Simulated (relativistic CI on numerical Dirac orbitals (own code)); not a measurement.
Radial Dirac CI calculation of Si⁶⁺.

Command:

```sh
python run_levels.py task.json out
```

Input:

```
atom Si  Z=14  charge=6  electrons=8
nucleus A=28  rms_radius_fm=3.1224
hamiltonian dirac-coulomb  breit=on  qed=on  c_scale=1
orbitals kli  potential=per-configuration
slater_scale 1
correlation none
mixing on
grid step=0.0125 r_max=14.7
scf mixing=0.4 start=green max_iterations=150 tolerance=2e-08 node_fill=0
configurations
  [He] 2s2 2p4
  [He] 2s 2p5
  [He] 2p6
  [He] 2s2 2p3 3s
  [He] 2s2 2p3 3p
end
```

Output:

```
SCF 1: [He] 2s2 2p4
 iter      energy (Ha)   residual   last orbital (Ha)
    1      -268.635115   1.48e+00    -14.18939
    2      -271.116911   7.88e-01    -11.72092
    3      -272.123432   3.84e-02     -9.24445
    4      -272.126316   1.72e-02     -9.34759
    5      -272.126680   3.01e-04     -9.28489
    6      -272.126677   8.25e-05     -9.28596
    7      -272.126679   2.01e-06     -9.28567
    8      -272.126679   2.11e-07     -9.28568
    9      -272.126679   2.83e-08     -9.28568
   10      -272.126679   2.57e-10     -9.28568
SCF 2: [He] 2s 2p5
 iter      energy (Ha)   residual   last orbital (Ha)
    1      -266.414545   1.54e+00    -14.18939
    2      -269.238547   8.15e-01    -11.59664
    3      -270.358086   4.13e-02     -9.05580
    4      -270.361955   1.84e-02     -9.16327
    5      -270.362279   1.00e-04     -9.09724
    6      -270.362277   2.38e-04     -9.09830
    7      -270.362281   2.89e-06     -9.09759
    8      -270.362281   4.44e-07     -9.09759
    9      -270.362281   1.77e-08     -9.09760
SCF 3: [He] 2p6
 iter      energy (Ha)   residual   last orbital (Ha)
    1      -263.806219   1.60e+00    -14.18939
    2      -267.042765   8.39e-01    -11.47481
    3      -268.280121   5.40e-02     -8.86395
    4      -268.286946   3.71e-02     -9.03943
    5      -268.289279   2.33e-04     -8.92361
    6      -268.289282   8.56e-05     -8.92327
    7      -268.289283   5.43e-06     -8.92296
    8      -268.289283   8.40e-07     -8.92298
    9      -268.289283   4.76e-08     -8.92298
   10      -268.289283   2.80e-10     -8.92298
SCF 4: [He] 2s2 2p3 3s
 iter      energy (Ha)   residual   last orbital (Ha)
    1      -264.359059   1.33e+00     -4.70674
    2      -265.977344   7.22e-01     -4.24382
    3      -266.660619   1.97e-02     -3.77791
    4      -266.660462   1.49e-02     -3.77305
    5      -266.661090   5.42e-04     -3.75591
    6      -266.661096   8.10e-05     -3.75574
    7      -266.661097   2.74e-06     -3.75563
    8      -266.661097   1.10e-07     -3.75563
    9      -266.661097   1.12e-08     -3.75563
SCF 5: [He] 2s2 2p3 3p
 iter      energy (Ha)   residual   last orbital (Ha)
    1      -263.851386   1.36e+00     -4.40809
    2      -265.559247   7.33e-01     -3.87732
    3      -266.243176   2.38e-02     -3.36843
    4      -266.245564   1.62e-02     -3.36138
    5      -266.245916   6.66e-04     -3.34081
    6      -266.245903   9.69e-05     -3.34071
    7      -266.245903   2.94e-06     -3.34060
    8      -266.245903   2.99e-07     -3.34060
    9      -266.245903   1.42e-08     -3.34060
orbital energies (Ha): 1s -72.4678  2s -10.7987  2p1/2 -9.3145  2p3/2 -9.2857
configuration averages (Ha): Dirac-Coulomb, Breit, QED
  2s2 2p4                       -272.126679    0.050555    0.036026
  2s 2p5                        -270.362281    0.050789    0.034572
  2p6                           -268.289283    0.051252    0.033146
  2s2 2p3 3s                    -266.661097    0.048643    0.036502
  2s2 2p3 3p                    -266.245903    0.048615    0.036208
levels: no., configuration, term, J, E (cm-1), weight
   1 2s2 2p4                3P   2                0.0  1.00
   2 2s2 2p4                3P   1             3996.6  1.00
   3 2s2 2p4                3P   0             5523.3  1.00
   4 2s2 2p4                1D   2            48838.3  1.00
   5 2s2 2p4                1S   0            95958.3  0.97
   6 2s 2p5                 3P*  2           372035.5  1.00
   7 2s 2p5                 3P*  1           375635.4  1.00
   8 2s 2p5                 3P*  0           377586.7  1.00
   9 2s 2p5                 1P*  1           527127.7  1.00
  10 2p6                    1S   0           890196.1  0.97
  11 2s2 2p3 3s             5S*  2          1143514.8  1.00
  12 2s2 2p3 3s             3S*  1          1166289.3  1.00
  13 2s2 2p3 3s             3D*  2          1221678.6  1.00
  14 2s2 2p3 3s             3D*  1          1221683.5  0.99
lowest total energy -272.156587 Ha
end: converged
```

Against the reference input this run has: node fill of the KLI weights 0. The reference run ends at -272.156697 Ha with Breit and QED terms.

Run time about 0.09 s of CPU on one thread of Neoverse-V2 (shared host).
